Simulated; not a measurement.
`Cl[SiH2]B1CN1`. Total charge 0; spin multiplicity 1.

```xyz
10

Cl    0.7584    1.1820    2.7430
Si   -0.3753    1.4276    1.0340
B    -0.0714   -0.1294   -0.1584
C     0.8252   -1.1754   -0.9148
N    -0.6289   -1.0680   -0.9403
H     0.0615    2.6873    0.3794
H    -1.7877    1.5792    1.4647
H     1.2440   -2.0332   -0.3917
H     1.3537   -0.9093   -1.8287
H    -1.3796   -1.5607   -1.3872
```

Give the diagnostics of a CCSD(T)/def2-TZVPP run (frozen core). (Estimate.)

Computed: T1 = 0.0130, largest single amplitude 0.035, largest double 0.027, (T) share of the correlation energy 4.2 %, 10 CCSD cycles. The RHF solution is stable towards an unrestricted one. T1 lies under the customary mark of 0.02 for closed shells.
